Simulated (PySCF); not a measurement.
Al(H)2(F)(OH2) (AlFH4O), SMILES O.[AlH2][F] (of its parts, which are bonded in the computed structure), neutral, multiplicity 1. Atoms are numbered in the order given.

```xyz
7

Al     0.4728    -0.5418    -0.0597
H      1.0595    -0.9208     1.3718
H      1.3116    -0.7042    -1.3918
F     -1.1934    -0.6840    -0.2329
O      0.2914     1.4359     0.2113
H     -0.6540     1.6118     0.1072
H      0.5457     1.7255     1.0947
```

Geometry optimised at PBE0-D3(BJ)/def2-TZVP.

Method: HF/def2-TZVPD run with PySCF.

Mulliken values depend strongly on the basis, most of all with diffuse functions as here. Atomic charges (e):

```json
[
 {"atom": "Al1", "IAO": "1.08", "Mulliken": "0.62"},
 {"atom": "H2", "IAO": "-0.31", "Mulliken": "-0.21"},
 {"atom": "H3", "IAO": "-0.29", "Mulliken": "-0.18"},
 {"atom": "F4", "IAO": "-0.67", "Mulliken": "-0.50"},
 {"atom": "O5", "IAO": "-0.64", "Mulliken": "-0.54"},
 {"atom": "H6", "IAO": "0.41", "Mulliken": "0.41"},
 {"atom": "H7", "IAO": "0.41", "Mulliken": "0.40"}
]
```
